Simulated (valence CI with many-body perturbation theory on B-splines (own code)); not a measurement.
## Energy levels of Pa⁹⁺

Computed by configuration interaction combined with many-body perturbation theory (CI+MBPT): four valence electrons over a frozen Dirac-Fock core [Xe] 4f14 5d10, a basis of 7 s, 7 p, 7 d, 7 f, 4 g, 2 h functions for each j, with the one-electron correlation potential Σ1, the two-electron term Σ2, the three-electron term Σ3, Breit, model QED; selected CI, second order for the rest, scaled by the run's own slope (own B-spline code, finite nucleus).

No measured levels were compared; by estimate levels hold to about 250 cm⁻¹ or 0.2 % of their energy and the worst to 1 %, as in measured heavy ions of charge 2 to 7; those with d or f electrons hold less well. Among the levels kept, up to 350 cm⁻¹ of a level comes from second order outside the variational space, and about a tenth of that is noise between levels of different J, which matters for small intervals. Excitations out of the core, of the other parity, are not computed and may begin above about 64.2 eV (a cautious bound); beyond it only levels of the ground parity were kept, without lifetimes.

Levels 91 to 135 of 168, with energies above the lowest level, (6s^2 6p1/2^2) J=0. "Leading %" is the weight of the configuration and term that name the level; weights of strongly mixed levels are sums over their largest components and can fall short. In the jj column 3d3/2^4 stands for four electrons in 3d with j = 3/2.

```tsv
No.	Configuration	Term	J	E (cm⁻¹)	Leading %	Second component	Leading jj
91	5f2 6s 6p	5I°	5	472520	58	22 % 5f2 6s 6p 5H°	5f5/2 5f7/2 6s 6p1/2 (61 %)
92	5f2 6s 6p	5G°	2	472830	68	14 % 5f2 6s 6p 3F°	5f5/2^2 6s 6p1/2 (70 %)
93	5f2 6s 6p	5G°	3	477370	56	21 % 5f2 6s 6p 5F°	5f5/2 5f7/2 6s 6p1/2 (73 %)
94	6s 6p2 6d	5F	1	478190	51	27 % 6s 6p2 6d 3D	6s 6p1/2^2 6d3/2 (90 %)
95	5f2 6s 6p	5H°	3	478270	38	26 % 5f2 6s 6p 3G°	5f5/2^2 6s 6p1/2 (58 %)
96	6s 6p3	1P°	1	478370	31	15 % 6s 6p3 3S°	6s 6p3/2^3 (61 %)
97	5f2 6s 6p	3G°	4	479380	26	18 % 5f2 6s 6p 5H°	5f5/2 5f7/2 6s 6p1/2 (78 %)
98	5f2 6s 6p	5I°	6	480240	37	36 % 5f2 6s 6p 5H°	5f5/2 5f7/2 6s 6p1/2 (59 %)
99	6s 6p2 6d	5F	2	481370	27	18 % 6s 6p2 6d 3D	6s 6p1/2^2 6d3/2 (84 %)
100	5f2 6s 6p	5G°	5	481770	23	13 % 5f2 6s 6p 5H°	5f5/2 5f7/2 6s 6p1/2 (52 %)
101	5f2 6s 6p	5G°	4	481900	24	17 % 5f2 6s 6p 3G°	5f5/2 5f7/2 6s 6p1/2 (41 %)
102	5f2 6s 6p	5F°	2	483000	23	19 % 5f2 6s 6p 3D°	5f5/2^2 6s 6p1/2 (42 %)
103	5f2 6s 6p	5F°	1	484250	44	34 % 5f2 6s 6p 3D°	5f5/2^2 6s 6p1/2 (57 %)
104	5f2 6s 6p	5D°	3	486390	22	15 % 5f 6s2 6d 3F°	5f5/2 5f7/2 6s 6p1/2 (49 %)
105	5f2 6s 6p	5G°	6	487630	42	32 % 5f2 6s 6p 3H°	5f5/2 5f7/2 6s 6p1/2 (47 %)
106	5f2 6s 6p	5G°	4	488240	12	11 % 5f 6s 6p2 5F°	5f5/2 5f7/2 6s 6p1/2 (28 %)
107	5f 6s2 6d	1G°	4	488780	21	17 % 5f 6s2 6d 3F°	5f5/2 5f7/2 6s 6p1/2 (22 %)
108	5f 6s 6p2	5F°	3	488830	19	13 % 5f 6s 6p2 3F°	5f5/2 6s 6p3/2^2 (63 %)
109	5f 6s 6p2	3D°	2	489710	12	10 % 5f 6s 6p2 5D°	5f5/2 6s 6p3/2^2 (40 %)
110	5f2 6s 6p	5G°	5	490110	26	15 % 5f2 6s 6p 3G°	5f5/2 5f7/2 6s 6p1/2 (66 %)
111	5f2 6s 6p	5D°	0	490830	77	12 % 5f2 6s 6p 3P°	5f5/2^2 6s 6p1/2 (60 %)
112	5f2 6s 6p	5H°	7	491410	37	30 % 5f2 6s 6p 3I°	5f7/2^2 6s 6p1/2 (59 %)
113	5f 6s 6p2	5F°	5	491710	24	22 % 5f 6s 6p2 3G°	5f7/2 6s 6p3/2^2 (46 %)
114	5f2 6s 6p	5D°	4	491720	21	15 % 5f2 6s 6p 3H°	5f7/2^2 6s 6p1/2 (43 %)
115	5f2 6s 6p	5D°	1	492450	63	15 % 5f2 6s 6p 5P°	5f5/2 5f7/2 6s 6p1/2 (82 %)
116	5f2 6s 6p	5D°	2	492690	16	12 % 5f2 6s 6p 5P°	5f5/2 5f7/2 6s 6p1/2 (41 %)
117	5f 6s2 6d	3H°	4	493070	20	14 % 5f2 6s 6p 5G°	5f5/2 5f7/2 6s 6p1/2 (38 %)
118	5f 6s 6p2	5D°	1	493960	22	18 % 5f 6s2 6d 3D°	5f5/2 6s 6p3/2^2 (64 %)
119	5f 6s 6p2	5G°	6	494090	35	30 % 5f 6s 6p2 3H°	5f7/2 6s 6p3/2^2 (64 %)
120	5f2 6s 6p	3I°	5	494970	35	13 % 5f2 6s 6p 1H°	5f5/2 5f7/2 6s 6p1/2 (50 %)
121	5f 6s2 6d	1D°	2	495140	29	19 % 5f 6s2 6d 3F°	5f5/2 6s^2 6d3/2 (46 %)
122	5f2 6s 6p	3G°	3	495360	18	14 % 5f 6s2 6d 1F°	5f5/2 5f7/2 6s 6p1/2 (48 %)
123	5f 6s 6p2	3P°	0	497110	34	29 % 5f 6s 6p2 5D°	5f5/2 6s 6p3/2^2 (60 %)
124	5f 6s2 6d	3H°	4	497710	32	14 % 5f2 6s 6p 3F°	5f5/2 5f7/2 6s 6p1/2 (22 %)
125	5f 6s2 6d	3H°	5	498290	32	15 % 5f 6s 6p2 3G°	5f5/2 5f7/2 6s 6p1/2 (25 %)
126	5f2 6s 6p	3G°	3	498780	26	10 % 5f 6s2 6d 3G°	5f5/2^2 6s 6p1/2 (40 %)
127	5f2 6s 6p	5P°	1	499250	27	21 % 5f2 6s 6p 3S°	5f5/2 5f7/2 6s 6p1/2 (34 %)
128	6s2 6p 7p	3D	1	499320	70	23 % 6s2 6p 7p 1P	6s^2 6p1/2 7p1/2 (96 %)
129	5f2 6s 6p	5D°	2	499380	20	14 % 5f 6s2 6d 3F°	5f5/2 5f7/2 6s 6p1/2 (34 %)
130	5f2 6s 6p	3K°	6	499640	38	33 % 5f2 6s 6p 3I°	5f5/2 5f7/2 6s 6p1/2 (76 %)
131	5f 6s2 6d	3G°	3	500280	33	16 % 5f 6s2 6d 3F°	5f5/2 6s^2 6d3/2 (40 %)
132	6s 6p2 6d	5D	3	500320	26	22 % 6s 6p2 6d 3D	6s 6p1/2^2 6d5/2 (88 %)
133	5f2 6s 6p	3H°	4	500390	16	15 % 5f2 6s 6p 1G°	5f5/2 5f7/2 6s 6p1/2 (49 %)
134	5f2 6s 6p	3F°	2	501130	18	17 % 5f2 6s 6p 5S°	5f5/2 5f7/2 6s 6p1/2 (42 %)
135	5f 6s2 6d	1G°	4	501910	14	13 % 5f 6s2 6d 3F°	5f7/2 6s 6p3/2^2 (32 %)
```

Where two levels of one J and parity lie close, their mixing, g and order are uncertain.

The run behind this took 5.3 min of wall time on one thread of Intel Xeon at 2.3 GHz. The host was shared with other jobs, which can slow a run.
